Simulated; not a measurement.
`O=C1OC1[SiH3]` + `[OH][InH][Br]` → `[SiH3][O][InH][Br]` + `O=C1CO1` at 700 K and 1 bar (ligand exchange at the Si–C bond).

Gas-phase electronic energies from the program, PBE0-D4/def2-TZVP geometries. CCSD(T)/CBS is the MP2 limit (def2-TZVPP, def2-QZVPP) plus CCSD(T) − MP2 in def2-TZVPP, frozen cores. Elements past krypton have def2 core potentials. For Br, In outer-core shells are correlated without core-valence functions, which leaves a few kJ/mol of doubt a bond. Scalar relativity is left out up to krypton. One conformer a species, not always the lowest.

| species | CCSD(T)/CBS energy (Eh) | H − E (kJ/mol) | S (J/(mol·K)) |
| --- | --- | --- | --- |
| `O=C1OC1[SiH3]` | -517.86788 | 208.9 | 423.2 |
| `[OH][InH][Br]` | -2839.57190 | 102.1 | 396.8 |
| `[SiH3][O][InH][Br]` | -3129.89321 | 167.8 | 499.1 |
| `O=C1CO1` | -227.58978 | 143.8 | 324.3 |

H − E and S are ideal-gas, rigid-rotor, harmonic terms from PBE0-D4/def2-TZVP, for one conformer and one mirror image of each species. 1 Eh = 2625.50 kJ/mol, R = 8.31446 J/(mol·K).

Problem. By hand: ΔE, ΔH, ΔS and ΔG.

Solution. ΔE = (-3129.89321) + (-227.58978) − (-517.86788) − (-2839.57190) = -0.04321 Eh = -113.4 kJ/mol. Δ(H − E) = 167.8 + 143.8 − 208.9 − 102.1 = 0.6, so ΔH = -112.8 kJ/mol. ΔS = 499.1 + 324.3 − 423.2 − 396.8 = 3.4 J/(mol·K). ΔG = -112.8 − 700 × (3.4)/1000 = -115.2 kJ/mol.

Problem. By hand: the equilibrium constant, and the temperature at which ΔG would vanish if ΔH and ΔS stayed fixed.

Solution. log₁₀ K = −ΔG/(RT ln 10) = 8.6. ΔH and −TΔS have one sign here, so there is no such temperature.

The number of gas molecules stays the same, so ΔS is small and ΔH decides. A doubt of 5 kJ/mol in ΔE shifts log₁₀ K by 0.4 here. Other conformers and mirror images would add mixing entropy, several J/(mol·K) or more a flexible species. Modes under 60 cm⁻¹, often nearly free rotors, make the harmonic entropy too high. These are equilibria of isolated gas molecules and say nothing of rates. Largest T1 diagnostic: 0.017 (customary marks: 0.02 for closed shells, 0.045 for open ones).

ΔS is within the doubt of such terms, so its sign, and with it that verdict, could turn.

Wall times of runs on species here (5 to 9 atoms): PBE0-D4/def2-TZVPP single point (4 runs), 1.1 to 4.1 s each; MP2/def2-QZVPP single point (4 runs), 6.5 to 28 s each; PBE0-D4/def2-TZVP relaxation (4 runs), 11 s to 2 min each; CCSD(T)/def2-TZVPP single point (4 runs), 13 s to 3.9 min each; PBE0-D4/def2-TZVP vibrational analysis (4 runs), 37 s to 3 min each. They ran on 2 to 4 threads of Arm Neoverse V1 or Intel Xeon at 2.6 GHz (where recorded). Some hosts were shared, and the program was a development build.
